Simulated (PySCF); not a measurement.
In(Cl)2(Me)(OH2) (CH5Cl2InO), SMILES O.[CH3][In]([Cl])[Cl] (of its parts, which are bonded in the computed structure), neutral, multiplicity 1.

Coordinates come from a B3LYP-D3(BJ)/def2-SVP optimisation. The structure was generated by enumeration; whether it is a known compound was not checked. The def2 effective core potentials stand for the cores of In; spin–orbit coupling is left out.

The numbers are results of TDA-PBE/def2-SVPD run with PySCF 2.14.0, not measurements.

Vertical excitations. Gas-phase values at a fixed geometry. State labels are in the subgroup Cs.

Computed lowest excited states:
| state | symmetry | energy (eV) | λ (nm) | f | main pairs |
|---|---|---|---|---|---|
| S1 | A" | 4.98 | 249 | 0.030 | HOMO−1→LUMO 97 % |
| S2 | A' | 5.11 | 243 | 0.072 | HOMO→LUMO 85 %, HOMO−4→LUMO 13 % |
| S3 | A" | 5.12 | 242 | 0.000 | HOMO−2→LUMO 100 % |
| S4 | A' | 5.28 | 235 | 0.037 | HOMO−3→LUMO 99 % |
| S5 | A' | 5.88 | 211 | 0.009 | HOMO→LUMO+1 98 % |
| S6 | A" | 5.89 | 211 | 0.000 | HOMO−1→LUMO+1 98 % |
| S7 | A" | 6.13 | 202 | 0.007 | HOMO−2→LUMO+1 69 %, HOMO−5→LUMO 31 % |
| S8 | A' | 6.21 | 200 | 0.123 | HOMO−4→LUMO 45 %, HOMO−3→LUMO+1 40 % |
| S9 | A' | 6.50 | 191 | 0.106 | HOMO−3→LUMO+1 46 %, HOMO→LUMO+2 21 %, HOMO−4→LUMO 16 % |
| S10 | A" | 6.61 | 188 | 0.137 | HOMO−5→LUMO 44 %, HOMO−2→LUMO+1 20 %, HOMO→LUMO+3 14 % |
| T1 | A' | 4.55 | 273 | 0 | HOMO→LUMO 97 % |
| T2 | A" | 4.68 | 265 | 0 | HOMO−1→LUMO 100 % |
| T3 | A" | 4.90 | 253 | 0 | HOMO−2→LUMO 100 % |
| T4 | A' | 5.01 | 247 | 0 | HOMO−3→LUMO 100 % |
Triplets are in the Tamm–Dancoff approximation.
